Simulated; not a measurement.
Species: Np2+. Configuration: [Xe] 4f14 5d10 5f5 6s1.5 6p6 7s0.5 (fractional occupations, a model configuration). Method: scalar-relativistic Kohn-Sham, PBE, spin-unpolarised, spherical densities, point nucleus; computed with a radial shooting solver on a logarithmic mesh with Libxc functionals.

X-ray form factor f0, the Fourier transform of the density (f0(0) = 91):

| sin(theta)/lambda (1/angstrom) | f0 (electrons) |
|---|---|
| 0.05 | 89.893 |
| 0.1 | 86.917 |
| 0.15 | 82.816 |
| 0.2 | 78.275 |
| 0.25 | 73.752 |
| 0.3 | 69.494 |
| 0.4 | 62.082 |
| 0.5 | 55.965 |
| 0.6 | 50.760 |
| 0.8 | 42.304 |
| 1 | 35.883 |
| 1.25 | 29.695 |
| 1.5 | 24.743 |
| 2 | 17.897 |

Time and hardware: the calculation behind this took 0.26 s of wall time on one thread (processor not recorded).
